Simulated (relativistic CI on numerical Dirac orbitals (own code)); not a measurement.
**What each ingredient does to the levels of Bh XCIV**

Base calculation: Dirac-Coulomb-Breit CI, separate exchange-only KLI orbitals for each configuration, a model potential for QED, unscaled Slater integrals.

Configuration list (outside the closed core [Ne]): 3s2 3p2, 3s2 3p 3d, 3s 3p3, 3s2 3d2, 3p4, 3s 3p2 3d, 3p2 3d2, 3s 3p 3d2, 3p3 3d, 3s2 3d 4s, 3s2 3p 4s, 3s2 3d 4p, 3s2 3p 4p, 3s 3p 3d 4s, 3p3 4s, 3s2 3p 4d, 3s 3p 3d 4p, 3s2 3p 4f, 3p3 4p, 3s 3p2 4s, 3p2 3d 4s, 3s 3p2 4p, 3p2 3d 4p, 3s2 4s2, 3s 3p2 4d, 3s 3p2 4f, 3s2 3p 5s, 3s2 4s 4p, 3s2 3p 5p, 3s2 3p 5d, 3s2 4p2, 3s2 3p 5f, 3s2 3p 5g, 3s 3p 4s2, 3s 3p 4s 4p, 3s2 3p 6s. Levels of other configurations are missing.

Variants: (1) P86 correlation estimate; (2) QED terms removed; (3) Breit term removed. Shifts of the energy above 3s2 3p2 3P_0, in eV, for the lowest level and the first level of each name with at least 55 % of one term (blank where a level changes its place among those of its configuration and J or its character, or is not in the variant):

```csv
Level,Base,Δ(1),Δ(2),Δ(3)
3s2 3p2 3P_0,0.00,0.00,0.00,0.00
3s2 3p2 3P_1,2302.95,0.00,+0.53,+23.07
3s2 3p2 1D_2,2315.59,0.00,+0.55,+24.83
3s2 3p 3d 3F°_2,2652.85,+0.15,+6.29,+27.98
3s2 3p2 3P_2,4634.51,0.00,+1.27,+45.74
3s2 3p2 1S_0,4667.30,0.00,+1.31,+43.63
3s 3p3 3D°_3,4933.05,+0.07,+17.05,+33.00
3s 3p3 3P°_0,4943.35,+0.09,+14.68,+30.59
3s2 3p 3d 3P°_0,5042.13,+0.14,+9.49,+42.95
3s 3p2 3d 5D_0,5241.06,+0.22,+22.98,+29.24
3s2 3p 3d 3F°_4,5423.04,+0.16,+5.51,+58.99
3s2 3p 3d 3D°_3,5470.51,+0.16,+5.61,+58.12
3s2 3p 3d 1P°_1,5489.83,+0.16,,+55.40
3s 3p2 3d 3G_5,5719.08,+0.22,+22.02,+46.44
```

At this charge energies of transitions that change n are usually good to better than 1 %, and those within a shell (Δn = 0) to a few per cent.

Ionisation energy from the two ground configurations alone: base 17018.8 eV; QED terms removed 17024.1 eV; Breit term removed 17063.9 eV. The NIST ASD value (theoretical) is 17000 eV.

LS names give the leading component of a level, which can be under half, so a name can repeat, a term be missing and a line seem to break the LS rules.

Cost: 4 timed runs behind this took 0.9 to 2.4 s of wall time each, on one thread (processor not recorded).
